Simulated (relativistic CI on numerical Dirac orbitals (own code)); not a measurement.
**One change at a time: Fl92+**

Base calculation: Dirac-Coulomb-Breit CI, orbitals from a KLI potential per configuration, a model potential for QED, unscaled Slater integrals.

Configurations in the expansion (outside the closed core [Ne]): 3s²3p⁶3d⁴, 3s²3p⁵3d⁵, 3s²3p⁴3d⁶, 3s3p⁶3d⁵, 3p⁶3d⁶, 3s²3p⁶3d³4s, 3s3p⁵3d⁶, 3s²3p⁶3d³4p, 3s²3p⁶3d³4d, 3s²3p⁵3d⁴4s, 3s²3p⁶3d³4f, 3s²3p⁶3d²4s², 3s²3p⁶3d²4s4p, 3s²3p⁶3d²4s4d, 3s²3p⁶3d³5s, 3s²3p⁵3d³4s². Levels of other configurations are missing.

The lowest level and the first level of each name with at least 55 % of one term (blank where a level has no safe partner in the second run):

```
         Level  Base (eV)  Shift (eV)
 3s²3p⁶3d⁴ ³P0       0.00        0.00
 3s²3p⁶3d⁴ ⁵D2    1075.00      +19.27
 3s²3p⁶3d⁴ ⁵D0    1077.86      +17.50
 3s²3p⁶3d⁴ ³H5    1085.03      +28.54
 3s²3p⁶3d⁴ ¹I6    1086.90      +33.37
 3s²3p⁶3d⁴ ³F4    1140.17      +23.23
 3s²3p⁶3d⁴ ¹S0    1202.64      +15.35
 3s²3p⁶3d⁴ ³H6    1634.12      +40.94
 3s²3p⁶3d⁴ ³G5    1636.20      +37.16
 3s²3p⁶3d⁴ ³P1    1687.70            
3s²3p⁵3d⁵ ³P°0    1692.41      +21.23
```

At this charge energies of transitions that change n are usually good to better than 1 %, and those within a shell (Δn = 0) to a few per cent.

**Question.** One thing was changed in a second run, which moved the levels as shown. Which?
A. Breit term removed
B. configuration mixing switched off
C. P86 correlation estimate
D. QED terms removed

**Answer.** A. Breit term removed. The Breit term mainly narrows fine-structure intervals, so removing it widens them.

LS names give the leading component of a level, which can be under half, so a name can repeat, a term be missing and a line seem to break the LS rules.

Time and hardware: of two timed runs behind this, the shorter needed 1.4 s of wall time and the longer 1.9 s, on one thread (processor not recorded).
